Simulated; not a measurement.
Results of a calculation; reference values are marked as such.
Fl, 114 electrons, occupied as [Rn] 5f14 6d9 7s2 7p2 6f1 (a chosen configuration; the ground configuration is not known).

Level of theory: scalar-relativistic Kohn-Sham, LDA (Slater exchange, Perdew-Zunger correlation), spin-polarised, spherical densities, point nucleus; open shells are filled with parallel spins first (spin-orbit coupling, left out, can overturn this in heavy ions) (a radial shooting solver on a logarithmic mesh with Libxc functionals).

Energy parts (eV):
| part | energy |
|---|---|
| total | -1344535.19 |
| kinetic | 1854454.48 |
| electron-nucleus | -3653091.99 |
| Hartree | 472750.61 |
| exchange-correlation | -18648.30 |

Orbitals (lengths in bohr, moments of r in powers of bohr; r(max) is where P^2 peaks; r(90%) holds 90 % of the orbital's charge):
\begin{tabular}{lrrrrr}
orbital & occ. & eigenvalue (eV) & r(90%) & <r^4> & r(max) \\ \hline
1s up & 1 & -203770.6 & 0.0180 & 5.364e-08 & 0.004916 \\
1s down & 1 & -203770.6 & 0.0180 & 5.364e-08 & 0.004916 \\
2s up & 1 & -41904.44 & 0.0627 & 6.446e-06 & 0.03275 \\
2s down & 1 & -41904.38 & 0.0627 & 6.446e-06 & 0.03275 \\
2p up & 3 & -30726.10 & 0.0669 & 8.429e-06 & 0.03109 \\
2p down & 3 & -30726.05 & 0.0669 & 8.429e-06 & 0.03109 \\
3s up & 1 & -11279.27 & 0.153 & 0.0002323 & 0.09551 \\
3s down & 1 & -11279.23 & 0.153 & 0.0002323 & 0.09551 \\
3p up & 3 & -8313.749 & 0.172 & 0.0003658 & 0.1055 \\
3p down & 3 & -8313.712 & 0.172 & 0.0003658 & 0.1055 \\
3d up & 5 & -6647.856 & 0.164 & 0.0002975 & 0.08759 \\
3d down & 5 & -6647.809 & 0.164 & 0.0002975 & 0.08759 \\
4s up & 1 & -3259.271 & 0.316 & 0.004339 & 0.2122 \\
4s down & 1 & -3259.214 & 0.316 & 0.004339 & 0.2122 \\
4p up & 3 & -2304.000 & 0.362 & 0.007414 & 0.2408 \\
4p down & 3 & -2303.945 & 0.362 & 0.007413 & 0.2408 \\
4d up & 5 & -1671.189 & 0.382 & 0.009035 & 0.2438 \\
4d down & 5 & -1671.128 & 0.382 & 0.009034 & 0.2438 \\
4f up & 7 & -1092.153 & 0.373 & 0.008108 & 0.2048 \\
4f down & 7 & -1092.095 & 0.373 & 0.008107 & 0.2048 \\
5s up & 1 & -871.3648 & 0.611 & 0.06167 & 0.4217 \\
5s down & 1 & -871.2538 & 0.611 & 0.06167 & 0.4217 \\
5p up & 3 & -551.9667 & 0.719 & 0.1179 & 0.4889 \\
5p down & 3 & -551.8574 & 0.719 & 0.1179 & 0.4889 \\
5d up & 5 & -319.7383 & 0.823 & 0.2000 & 0.5372 \\
5d down & 5 & -319.6143 & 0.823 & 0.1998 & 0.5372 \\
5f up & 7 & -108.5474 & 1.01 & 0.4497 & 0.5887 \\
5f down & 7 & -108.3595 & 1.01 & 0.4476 & 0.5886 \\
6s up & 1 & -175.5827 & 1.23 & 1.016 & 0.8294 \\
6s down & 1 & -175.2284 & 1.23 & 1.013 & 0.8290 \\
6p up & 3 & -87.6936 & 1.56 & 2.636 & 1.014 \\
6p down & 3 & -87.1418 & 1.56 & 2.619 & 1.013 \\
6d up & 5 & -26.5238 & 2.23 & 10.90 & 1.286 \\
6d down & 4 & -25.7306 & 2.22 & 10.62 & 1.283 \\
6f up & 1 & -0.4548 & 23.1 & 121700 & 15.39 \\
6f down & 0 & -0.2924 & 25.7 & 185100 & 16.81 \\
7s up & 1 & -24.0980 & 2.97 & 33.73 & 1.838 \\
7s down & 1 & -23.0381 & 2.95 & 33.12 & 1.831 \\
7p up & 2 & -9.4028 & 4.42 & 163.8 & 2.603 \\
7p down & 0 & -8.1930 & 4.51 & 178.4 & 2.595 \\
7d up & 0 & -1.7281 & 10.1 & 4480 & 4.749 \\
7d down & 0 & -1.2139 & 12.3 & 9462 & 5.494 \\
7f up & 0 & -0.0109 & 43.4 & 1740000 & 28.34 \\
\end{tabular}

The highest occupied level is 6f up at -0.455 eV. The configuration is held as typed, so some empty levels lie below it. Spin moment in Bohr magnetons: 4. Summed over all electrons, <r^2> = 374.4 bohr^2, which gives a Langevin (diamagnetic) susceptibility term of -297 x 10^-6 cm^3/mol. The density falls to 0.001 e/bohr^3 at r = 4.50 bohr.

The run behind this took 0.62 s of wall time on one thread of Arm Neoverse N1. The host was shared with other jobs, which can slow a run.
